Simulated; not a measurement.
Species: the curium ion Cm54+. Configuration: [Kr] 4d6 (the NIST ground configuration).

Calculated with a radial shooting solver on a logarithmic mesh with Libxc functionals: non-relativistic Kohn-Sham, LDA (Slater exchange, Perdew-Wang correlation), spin-unpolarised, spherical densities, point nucleus; relativity is left out, which matters for an element this heavy.

Energy parts (hartree):
part                       energy
total                 -26229.5689
kinetic                26225.4020
electron-nucleus      -57410.7893
Hartree                 5293.1687
exchange-correlation    -337.3503

Orbitals (lengths in bohr, moments of r in powers of bohr):
| orbital | occ. | eigenvalue (hartree) | <r> |
|---|---|---|---|
| 1s | 2 | -4134.464 | 0.01575 |
| 2s | 2 | -808.7869 | 0.06578 |
| 2p | 6 | -787.1403 | 0.05544 |
| 3s | 2 | -280.0037 | 0.1611 |
| 3p | 6 | -269.6722 | 0.1524 |
| 3d | 10 | -250.5849 | 0.1317 |
| 4s | 2 | -133.0757 | 0.3151 |
| 4p | 6 | -128.2922 | 0.3102 |
| 4d | 6 | -119.7206 | 0.2967 |
| 5s | 0 | -77.60044 | 0.5290 |
| 5p | 0 | -75.21842 | 0.5285 |

The highest occupied level is 4d at -3257.8 eV. For comparison, the ionisation energy in NIST's Atomic Spectra Database is 3284 eV (theoretical). In exact Kohn-Sham theory the highest level is minus the ionisation energy, but local and semilocal functionals leave it too shallow, through self-interaction and a potential that decays too fast; potentials with the right tail come closer. Virial ratio -V/T = 2.00016. The density falls to 0.001 e/bohr^3 at r = 0.84 bohr. Summed over all electrons, <r^2> = 1.932 bohr^2, which gives a Langevin (diamagnetic) susceptibility term of -1.53 x 10^-6 cm^3/mol. The electron density at the nucleus is 6.391e+05 e/bohr^3.

Beside tabulated values, note that spin-unpolarised runs miss the spin-polarisation part of the exchange energy of open shells.

Run time: the run behind this needed 0.08 s on one thread (processor not recorded).
